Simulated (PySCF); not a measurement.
IPb, doublet, geometry from GFN2-xTB (such geometries of metal compounds can be far from the true shape) (the spin is typed, not shown lowest) (core potentials on I, Pb); WB97X/def2-SV(P) (PySCF).

Starting point, a job that works:

The PySCF input:
```python
from pyscf import gto, scf, dft

mol = gto.M(
    atom='''
Pb   -0.00000000   -0.00000000   -1.09402383
I     0.00000000    0.00000000    1.69264065
''',
    basis='def2-sv(p)',
    ecp={'I': 'def2-sv(p)', 'Pb': 'def2-sv(p)'},
    spin=1,
    verbose=4,
)

mf = dft.UKS(mol)
mf.xc = 'wb97x'
mf.kernel()
```

It converges to -490.68787 Eh.

Edit:
```diff
 mf = dft.UKS(mol)
-mf.xc = 'wb97x'
+mf0 = mf
+mf = mf0.density_fit(auxbasis='def2-universal-jkfit')
+mf0.xc = 'wb97x'
 mf.kernel()
```

Q: What does the program do after this edit?

A: xc was set on the first object after density_fit() had made a second one. The second object, which is the one run, keeps PySCF's default functional (LDA,VWN) instead of wB97X. For this radical that LDA run doesn't converge in 50 cycles: `SCF not converged.`.

Edit:
```diff
     ecp={'I': 'def2-sv(p)', 'Pb': 'def2-sv(p)'},
-    spin=1,
+    spin=2,
 )
```

Q: What does the program do after this edit?

A: spin was given the multiplicity 2S+1, but PySCF reads 2S. The program stops before any SCF cycle: `RuntimeError: Electron number 47 and spin 2 are not consistent`.

Edit:
```diff
     ecp={'I': 'def2-sv(p)', 'Pb': 'def2-sv(p)'},
-    spin=1,
 )
```

Q: Predict the outcome of the edited job.

A: spin was left out for an open shell. The program stops before any SCF cycle: `RuntimeError: Electron number 47 and spin 0 are not consistent`.

Edit:
```diff
-mf = dft.UKS(mol)
+mf = dft.RKS(mol)
 mf.xc = 'wb97x'
```

Q: What happens when this is run?

A: A restricted method was typed for an open shell. The run ends without an error, but with the result of another method (restricted open-shell): -490.68726 Eh against -490.68787 Eh for the correct input (0.378 kcal/mol).
